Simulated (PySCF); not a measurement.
Ga(F)(Cl)2(OH2) (Cl2FGaH2O), SMILES O.[F][Ga]([Cl])[Cl] (of its parts, which are bonded in the computed structure), neutral, multiplicity 1.

Geometry optimised at B3LYP-D3(BJ)/def2-SVP. The structure was generated by enumeration; whether it is a known compound was not checked.

Two levels are set side by side: PBE/def2-TZVP (PySCF) and HF/def2-TZVP (PySCF). Same geometry, gas phase. Differences are taken from unrounded values.

| quantity | HF | PBE | PBE minus HF |
|---|---|---|---|
| orbital gap (eV) | 14.49 | 5.47 | -9.03 |
| highest occupied level (eV) | -12.40 | -7.59 | 4.81 |
| lowest empty level (eV) | 2.10 | -2.12 | -4.22 |
| dipole moment (D) | 4.46 | 4.23 | -0.23 |
| mean polarisability (bohr³) | 48.3 | 57.2 | 9.0 |

Without exact exchange PBE keeps part of each electron's self-repulsion, which lifts occupied levels and narrows the gap. PBE's more diffuse valence density responds more strongly to a field. Differences between two approximate levels are no errors against the true value.

Rough cost on one machine, each run with all the roots and properties that it gave: HF against PBE about 1/2.
